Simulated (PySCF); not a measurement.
PySCF job for CH4BFS, SMILES FB(C)S, PBE/def2-TZVPD. Coordinates come from a B3LYP-D3(BJ)/def2-SVP optimisation. Other conformers were not sampled.

```python
import numpy as np
from pyscf import gto, scf, dft, lo
from pyscf.data import radii
from pyscf.prop.polarizability import rks as pol

mol = gto.M(
    atom='''
    B    -0.12303086   -0.40782060   -0.00000000
    F    -1.39939513   -0.80129082    0.00000000
    C     1.00374237   -1.49641035   -0.00000000
    H     0.87825598   -2.14870106   -0.88237297
    H     2.02981556   -1.10382427    0.00000001
    H     0.87825598   -2.14870105    0.88237298
    S     0.12060842    1.39202809   -0.00000000
    H     1.47119408    1.35795944    0.00000000
    ''',
    basis='def2-TZVPD',
    charge=0,
    spin=0,
    symmetry=True,
    max_memory=1600,
    verbose=4,
)
mf = dft.RKS(mol, xc='pbe').density_fit(auxbasis='def2-universal-jkfit')
mf.grids.level = 3
mf.conv_tol = 1e-10
mf.max_cycle = 100
mf.kernel()
mf.analyze()

# [left out here: the lines that compute and print the populations, bond orders and multipoles]
```

Log of the run:

```
PySCF version 2.14.0

[INPUT] verbose = 4
[INPUT] num. atoms = 8
[INPUT] num. electrons = 40
[INPUT] charge = 0
[INPUT] spin (= nelec alpha-beta = 2S) = 0
[INPUT] symmetry True subgroup None
[INPUT] Mole.unit = angstrom
[INPUT] Symbol           X                Y                Z      unit          X                Y                Z       unit  Magmom
[INPUT]  1 B     -0.123030860000  -0.407820600000   0.000000000000 AA   -0.232494630270  -0.770669241956   0.000000000000 Bohr   0.0
[INPUT]  2 F     -1.399395130000  -0.801290820000   0.000000000000 AA   -2.644473535750  -1.514220195928   0.000000000000 Bohr   0.0
[INPUT]  3 C      1.003742370000  -1.496410350000   0.000000000000 AA    1.896798178922  -2.827805731465   0.000000000000 Bohr   0.0
[INPUT]  4 H      0.878255980000  -2.148701060000  -0.882372970000 AA    1.659663269461  -4.060456526963  -1.667443253019 Bohr   0.0
[INPUT]  5 H      2.029815560000  -1.103824270000   0.000000010000 AA    3.835795491781  -2.085925559948   0.000000018897 Bohr   0.0
[INPUT]  6 H      0.878255980000  -2.148701050000   0.882372980000 AA    1.659663269461  -4.060456508065   1.667443271916 Bohr   0.0
[INPUT]  7 S      0.120608420000   1.392028090000   0.000000000000 AA    0.227916882117   2.630551847801   0.000000000000 Bohr   0.0
[INPUT]  8 H      1.471194080000   1.357959440000   0.000000000000 AA    2.780153887281   2.566171429868   0.000000000000 Bohr   0.0

nuclear repulsion = 143.518192665563
point group symmetry = Cs
symmetry origin: [3.30702082e-09 9.44863032e-10 9.44863060e-10]
symmetry axis x: [ 1.00000000e+00 -1.73356514e-09  9.61401750e-10]
symmetry axis y: [-1.73356514e-09 -1.00000000e+00  3.83590069e-10]
symmetry axis z: [-9.61401750e-10  3.83589935e-10  1.00000000e+00]
num. orbitals of irrep A' = 131
num. orbitals of irrep A" = 65
number of shells = 76
number of NR pGTOs = 275
number of NR cGTOs = 196
basis = def2-TZVPD
ecp = {}


[settings echo left out]
init E= -563.351813289354
HOMO (A") = -0.299051634759698  LUMO (A") = -0.0900658806570895  gap/eV = 5.68679
cycle= 1 E= -563.134616364287  delta_E= 0.217  |g|= 0.614  |ddm|= 2.26
HOMO (A') = -0.186049541754045  LUMO (A') = -0.0246715928946198  gap/eV = 4.39132
cycle= 2 E= -562.968872506155  delta_E= 0.166  |g|= 1.15  |ddm|= 1.08
HOMO (A") = -0.238025028687254  LUMO (A") = -0.0424324661517179  gap/eV = 5.32234
cycle= 3 E= -563.205078062225  delta_E= -0.236  |g|= 0.184  |ddm|= 0.649
HOMO (A") = -0.253303832098533  LUMO (A") = -0.0476134534825032  gap/eV = 5.59712
cycle= 4 E= -563.212028128338  delta_E= -0.00695  |g|= 0.0395  |ddm|= 0.141
HOMO (A") = -0.253921041407429  LUMO (A") = -0.0477855655081729  gap/eV = 5.60923
cycle= 5 E= -563.212283712585  delta_E= -0.000256  |g|= 0.00994  |ddm|= 0.0236
HOMO (A") = -0.251930479692934  LUMO (A") = -0.0471228577251406  gap/eV = 5.57310
cycle= 6 E= -563.212309414894  delta_E= -2.57e-05  |g|= 0.00403  |ddm|= 0.0132
HOMO (A") = -0.252257250670533  LUMO (A") = -0.0470549917994934  gap/eV = 5.58384
cycle= 7 E= -563.212312206572  delta_E= -2.79e-06  |g|= 0.00124  |ddm|= 0.00353
HOMO (A") = -0.25225138675817  LUMO (A") = -0.0471639456085242  gap/eV = 5.58071
cycle= 8 E= -563.212312687214  delta_E= -4.81e-07  |g|= 0.000212  |ddm|= 0.00112
HOMO (A") = -0.252253346316087  LUMO (A") = -0.0471541173943226  gap/eV = 5.58103
cycle= 9 E= -563.212312694416  delta_E= -7.2e-09  |g|= 9.98e-05  |ddm|= 0.000217
HOMO (A") = -0.252258043846981  LUMO (A") = -0.0471606582185746  gap/eV = 5.58098
cycle= 10 E= -563.212312697668  delta_E= -3.25e-09  |g|= 1.29e-05  |ddm|= 9.75e-05
HOMO (A") = -0.25225850162948  LUMO (A") = -0.0471600695224765  gap/eV = 5.58101
cycle= 11 E= -563.212312697716  delta_E= -4.81e-11  |g|= 3.31e-06  |ddm|= 1.69e-05
HOMO (A") = -0.252257735747353  LUMO (A") = -0.0471598810791125  gap/eV = 5.58100
Extra cycle  E= -563.212312697716  delta_E= -1.14e-13  |g|= 4.04e-06  |ddm|= 9.3e-06
converged SCF energy = -563.212312697716
**** SCF Summaries ****
Total Energy =                        -563.212312697716470
Nuclear Repulsion Energy =             143.518192665563134
One-electron Energy =                -1061.643009611864272
Two-electron Energy =                  354.912504248584696
Two-electron Coulomb Energy =          401.698350987935555
DFT Exchange-Correlation Energy =      -46.785846739350866
HOMO-LUMO gap [eV] =                     5.580996895251351
Wave-function symmetry = A'
occupancy for each irrep:     A'   A"
                              16    4
**** MO energy ****
MO #1 (A' #1), energy= -88.0526084938592 occ= 2
MO #2 (A' #2), energy= -24.2653491751592 occ= 2
MO #3 (A' #3), energy= -9.87577292173295 occ= 2
MO #4 (A' #4), energy= -7.68114891677306 occ= 2
MO #5 (A' #5), energy= -6.5724936328571 occ= 2
MO #6 (A' #6), energy= -5.70210082137582 occ= 2
MO #7 (A' #7), energy= -5.69732564086363 occ= 2
MO #8 (A" #1), energy= -5.69506322036482 occ= 2
MO #9 (A' #8), energy= -1.11156188549234 occ= 2
MO #10 (A' #9), energy= -0.68670537866502 occ= 2
[...]
pop of  0 B 4dz^2         0.00017
pop of  0 B 4dxz          0.00049
pop of  0 B 4dx2-y2       0.00107
pop of  0 B 5dxy          0.00219
pop of  0 B 5dyz          0.00006
pop of  0 B 5dz^2         0.00013
pop of  0 B 5dxz          0.00018
pop of  0 B 5dx2-y2       0.00020
pop of  0 B 4f-3          0.00092
pop of  0 B 4f-2          0.00002
pop of  0 B 4f-1          0.00080
pop of  0 B 4f+0          0.00062
pop of  0 B 4f+1          0.00048
pop of  0 B 4f+2          0.00007
pop of  0 B 4f+3          0.00038
pop of  1 F 1s            1.99995
pop of  1 F 2s            1.77523
pop of  1 F 3s            0.00325
pop of  1 F 4s            0.00077
pop of  1 F 5s            0.00030
pop of  1 F 6s            0.00023
pop of  1 F 2px           1.73993
pop of  1 F 2py           1.90251
pop of  1 F 2pz           1.82732
pop of  1 F 3px           0.00090
pop of  1 F 3py           0.00544
pop of  1 F 3pz           0.00124
pop of  1 F 4px           0.00028
pop of  1 F 4py           0.00044
pop of  1 F 4pz           0.00039
pop of  1 F 5px           0.00046
pop of  1 F 5py           0.00029
pop of  1 F 5pz           0.00037
pop of  1 F 3dxy          0.00198
pop of  1 F 3dyz          0.00018
pop of  1 F 3dz^2         0.00128
pop of  1 F 3dxz          0.00135
pop of  1 F 3dx2-y2       0.00289
pop of  1 F 4dxy          0.00040
pop of  1 F 4dyz          0.00006
pop of  1 F 4dz^2         0.00050
pop of  1 F 4dxz          0.00013
pop of  1 F 4dx2-y2       0.00082
pop of  1 F 5dxy          0.00011
pop of  1 F 5dyz          0.00006
pop of  1 F 5dz^2         0.00011
pop of  1 F 5dxz          0.00005
pop of  1 F 5dx2-y2       0.00018
pop of  1 F 4f-3          0.00012
pop of  1 F 4f-2          0.00001
pop of  1 F 4f-1          0.00001
pop of  1 F 4f+0          0.00002
pop of  1 F 4f+1          0.00008
pop of  1 F 4f+2          0.00003
pop of  1 F 4f+3          0.00010
pop of  2 C 1s            1.99984
pop of  2 C 2s            1.03852
pop of  2 C 3s            0.00203
pop of  2 C 4s            0.00119
pop of  2 C 5s            0.00024
pop of  2 C 6s            0.00033
pop of  2 C 2px           1.14896
pop of  2 C 2py           1.15898
pop of  2 C 2pz           1.12064
pop of  2 C 3px           0.00167
pop of  2 C 3py           0.00153
pop of  2 C 3pz           0.00134
pop of  2 C 4px           0.00042
pop of  2 C 4py           0.00055
pop of  2 C 4pz           0.00008
pop of  2 C 3dxy          0.00075
pop of  2 C 3dyz          0.00076
pop of  2 C 3dz^2         0.00062
pop of  2 C 3dxz          0.00019
pop of  2 C 3dx2-y2       0.00056
pop of  2 C 4dxy          0.00013
pop of  2 C 4dyz          0.00049
pop of  2 C 4dz^2         0.00027
pop of  2 C 4dxz          0.00012
pop of  2 C 4dx2-y2       0.00083
pop of  2 C 5dxy          0.00020
pop of  2 C 5dyz          0.00020
pop of  2 C 5dz^2         0.00013
pop of  2 C 5dxz          0.00021
pop of  2 C 5dx2-y2       0.00051
pop of  2 C 4f-3          0.00055
pop of  2 C 4f-2          0.00001
pop of  2 C 4f-1          0.00115
pop of  2 C 4f+0          0.00001
pop of  2 C 4f+1          0.00010
pop of  2 C 4f+2          0.00004
pop of  2 C 4f+3          0.00028
pop of  3 H 1s            0.84687
pop of  3 H 2s            0.00340
pop of  3 H 3s            0.00229
pop of  3 H 2px           0.00014
pop of  3 H 2py           0.00036
pop of  3 H 2pz           0.00039
pop of  3 H 3px           0.00066
pop of  3 H 3py           0.00030
pop of  3 H 3pz           0.00023
pop of  4 H 1s            0.86513
pop of  4 H 2s            0.00297
pop of  4 H 3s            0.00218
pop of  4 H 2px           0.00061
pop of  4 H 2py           0.00014
pop of  4 H 2pz           0.00005
pop of  4 H 3px           0.00010
pop of  4 H 3py           0.00051
pop of  4 H 3pz           0.00040
pop of  5 H 1s            0.84687
pop of  5 H 2s            0.00340
pop of  5 H 3s            0.00229
pop of  5 H 2px           0.00014
pop of  5 H 2py           0.00036
pop of  5 H 2pz           0.00039
pop of  5 H 3px           0.00066
pop of  5 H 3py           0.00030
pop of  5 H 3pz           0.00023
pop of  6 S 1s            1.99999
pop of  6 S 2s            1.99960
pop of  6 S 3s            1.66986
pop of  6 S 4s            0.00450
pop of  6 S 5s            0.00056
pop of  6 S 6s            0.00021
pop of  6 S 2px           1.99981
pop of  6 S 2py           1.99984
pop of  6 S 2pz           1.99986
pop of  6 S 3px           1.18464
pop of  6 S 3py           1.41138
pop of  6 S 3pz           1.75536
pop of  6 S 4px           0.00900
pop of  6 S 4py           0.00339
pop of  6 S 4pz           0.00095
pop of  6 S 5px           0.00045
pop of  6 S 5py           0.00093
pop of  6 S 5pz           0.00010
pop of  6 S 6px           0.00006
pop of  6 S 6py           0.00018
pop of  6 S 6pz           0.00010
pop of  6 S 7px           0.00007
pop of  6 S 7py           0.00015
pop of  6 S 7pz           0.00002
pop of  6 S 3dxy          0.00204
pop of  6 S 3dyz          0.00307
pop of  6 S 3dz^2         0.00665
pop of  6 S 3dxz          0.00152
pop of  6 S 3dx2-y2       0.01172
pop of  6 S 4dxy          0.00098
pop of  6 S 4dyz          0.00024
pop of  6 S 4dz^2         0.00021
pop of  6 S 4dxz          0.00027
pop of  6 S 4dx2-y2       0.00094
pop of  6 S 5dxy          0.00035
pop of  6 S 5dyz          0.00026
pop of  6 S 5dz^2         0.00012
pop of  6 S 5dxz          0.00004
pop of  6 S 5dx2-y2       0.00027
pop of  6 S 4f-3          0.00017
pop of  6 S 4f-2          0.00003
pop of  6 S 4f-1          0.00035
pop of  6 S 4f+0          0.00035
pop of  6 S 4f+1          0.00032
pop of  6 S 4f+2          0.00000
pop of  6 S 4f+3          0.00045
pop of  7 H 1s            0.87166
pop of  7 H 2s            0.00685
pop of  7 H 3s            0.00140
pop of  7 H 2px           0.00309
pop of  7 H 2py           0.00055
pop of  7 H 2pz           0.00188
pop of  7 H 3px           0.00080
pop of  7 H 3py           0.00095
pop of  7 H 3pz           0.00018
 [note: PySCF takes these on meta-Lowdin orbitals]
 ** Mulliken atomic charges  **
charge of    0B =      0.29433
charge of    1F =     -0.26977
charge of    2C =     -0.48446
charge of    3H =      0.14535
charge of    4H =      0.12792
charge of    5H =      0.14535
charge of    6S =     -0.07135
charge of    7H =      0.11264
Dipole moment(X, Y, Z, Debye):  1.83138, -0.51282,  0.00000
Mulliken charges [ 0.3501 -0.2453 -0.4867  0.193   0.1916  0.193  -0.369   0.1733] spin [0. 0. 0. 0. 0. 0. 0. 0.]
lowdin charges [-0.9336  0.1291 -0.0632  0.0727  0.0528  0.0727  0.8057 -0.1361] spin [0. 0. 0. 0. 0. 0. 0. 0.]
meta_lowdin charges [ 0.2943 -0.2698 -0.4845  0.1453  0.1279  0.1453 -0.0714  0.1126] spin [0. 0. 0. 0. 0. 0. 0. 0.]
IAO charges [ 0.3513 -0.295  -0.6111  0.1759  0.1573  0.1759 -0.0638  0.1094] spin [0. 0. 0. 0. 0. 0. 0. 0.]
bond order B1-F2: Mayer 1.124, Wiberg (Lowdin) 2.176
bond order B1-C3: Mayer 1.014, Wiberg (Lowdin) 1.220
bond order F2-C3: Mayer 0.009, Wiberg (Lowdin) 0.278
bond order B1-H4: Mayer 0.072, Wiberg (Lowdin) 0.194
bond order C3-H4: Mayer 0.954, Wiberg (Lowdin) 0.866
bond order B1-H5: Mayer 0.035, Wiberg (Lowdin) 0.179
bond order C3-H5: Mayer 0.943, Wiberg (Lowdin) 0.884
bond order H4-H5: Mayer 0.038, Wiberg (Lowdin) 0.116
bond order B1-H6: Mayer 0.072, Wiberg (Lowdin) 0.194
bond order C3-H6: Mayer 0.954, Wiberg (Lowdin) 0.866
bond order H4-H6: Mayer 0.023, Wiberg (Lowdin) 0.117
bond order H5-H6: Mayer 0.038, Wiberg (Lowdin) 0.116
bond order B1-S7: Mayer 1.126, Wiberg (Lowdin) 1.844
bond order F2-S7: Mayer 0.008, Wiberg (Lowdin) 0.347
bond order C3-S7: Mayer 0.033, Wiberg (Lowdin) 0.263
bond order B1-H8: Mayer 0.020, Wiberg (Lowdin) 0.261
bond order S7-H8: Mayer 0.941, Wiberg (Lowdin) 1.254
dipole / D [ 1.8314 -0.5128  0.    ] traceless quadrupole (Buckingham) / D A [[ 0.5645  0.2261  0.    ]
 [ 0.2261 -0.2151 -0.    ]
 [ 0.     -0.     -0.3494]]
ESP charges [ 0.4905 -0.1888 -0.9428  0.2549  0.2271  0.2549 -0.2754  0.1797]
Isotropic polarizability 51.6934534356
Polarizability anisotropy 19.251098904
```

The run converged.
